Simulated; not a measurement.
Reactions of CH$_{9}$BOSi$_{2}$ (`CB(O)[SiH2][SiH3]`).

Computed with an electronic-structure code on PBE0-D4/def2-TZVP structures; ΔE is electronic, products minus reactants. CCSD(T)/CBS adds triple-zeta CCSD(T) − MP2 to the extrapolated MP2 energy (def2 sets, frozen cores). This one scheme is used for every species. Functionals use def2-TZVPP. For Ge outer-core shells are correlated without core-valence functions, which leaves a few kJ/mol of doubt a bond. Scalar relativity is left out up to krypton. Each species was taken in one conformer, which may not be the lowest.

```json
{"reaction": "`CB(O)[SiH2][SiH3]` + H₂S → `CB(O)S` + disilane", "CCSD(T)/CBS(def2) (eV)": "?"}
{"reaction": "`CB(O)[SiH2][SiH3]` + `CBCF` → `CB([SiH3])CF` + `CB(O)[SiH3]`", "CCSD(T)/CBS(def2) (eV)": "0.24"}
{"reaction": "`CB(O)[SiH2][SiH3]` + `BN[SiH2]Cl` → `BN([SiH2][SiH3])[SiH2]Cl` + `CBO`", "CCSD(T)/CBS(def2) (eV)": "?"}
{"reaction": "`CB(O)[SiH2][SiH3]` → `[SiH3]BOC[SiH3]`", "CCSD(T)/CBS(def2) (eV)": "1.36"}
{"reaction": "`CB(O)[SiH2][SiH3]` + `[SH][GeH3]` → `[SiH3][SiH2][S][GeH3]` + `CBO`", "CCSD(T)/CBS(def2) (eV)": "-0.85"}
{"reaction": "`CB(O)[SiH2][SiH3]` + `[OH][Al]([SH])[Cl]` → `[SiH3][O][Al]([SH])[Cl]` + `CB(O)[SiH3]`", "CCSD(T)/CBS(def2) (eV)": "-1.02"}
{"reaction": "`CB(O)[SiH2][SiH3]` → `CB[SiH](O)[SiH3]`", "CCSD(T)/CBS(def2) (eV)": "0.73"}
{"reaction": "`CB(O)[SiH2][SiH3]` + H–F → `OB(F)[SiH2][SiH3]` + CH₄", "CCSD(T)/CBS(def2) (eV)": "-1.49"}
```

(1) Fill in the missing values. (An estimate is asked.)

Largest T1 diagnostic: 0.015, for `[SiH3]BOC[SiH3]`.

## Answers

(1) Computed: `CB(O)[SiH2][SiH3]` + H₂S → `CB(O)S` + disilane: -0.90 eV; `CB(O)[SiH2][SiH3]` + `BN[SiH2]Cl` → `BN([SiH2][SiH3])[SiH2]Cl` + `CBO`: -0.58 eV.

Wall times of runs on species here (2 to 15 atoms): PBE0-D4/def2-TZVPP single point (19 runs), 0.15 to 6.5 s each on 2 to 4 threads, plus one NVIDIA H100 GPU for one of the runs; PBE0-D4/def2-TZVP vibrational analysis (12 runs), 1.2 s to 3.1 min each on 2 to 4 threads. They ran on various AMD EPYC, Arm Neoverse and Intel Xeon processors (where recorded). Some hosts and some GPUs were shared, so the times are rough. The program was a development build.
